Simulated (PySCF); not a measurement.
## Ionisation energy of At⁵⁸⁺ by level of theory

At⁵⁸⁺ [Ar] 3d9 (2D) → At⁵⁹⁺ [Ar] 3d8 (3F), as a difference of total energies. All numbers are calculated (PySCF 2.14, scalar relativity by spin-free X2C-1e, in an uncontracted even-tempered set (17 s from 15 bohr⁻², ratio 2.5; 13 p from 20 bohr⁻², ratio 2.5; 7 d from 20 bohr⁻², ratio 2.5; 4 f from 82 bohr⁻², ratio 2.7; 3 g from 120 bohr⁻², ratio 2.7)). Correlated levels: outer shells: [Ne] frozen; virtual orbitals above 40 to 60 times the deepest correlated orbital energy dropped. The calculations carry no spin-orbit coupling.

```csv
method,ionisation energy (eV)
UHF,6177.1
LDA,6176.3
PBE,6175.0
PW91,6175.6
M06-L,6177.4
MP2 (outer shells),6178.9
SCS-MP2 (outer shells),6178.6
```

Q: Estimate what PBE0 gives.

A: 6176.1 eV, closest to LDA among the rows shown.

Q: Estimate what r2SCAN gives.

A: 6174.7 eV, closest to PBE among the rows shown.

Spin-orbit coupling is strong in these open shells (close to jj coupling). The scalar numbers leave it out and a first-order estimate fails, so it can dominate the gap to the real levels.

Breit and QED terms and the two-electron picture change are absent.

For comparison: 6122 ± 6 eV (theoretical estimate listed by NIST; NIST Atomic Spectra Database, ionization energies).
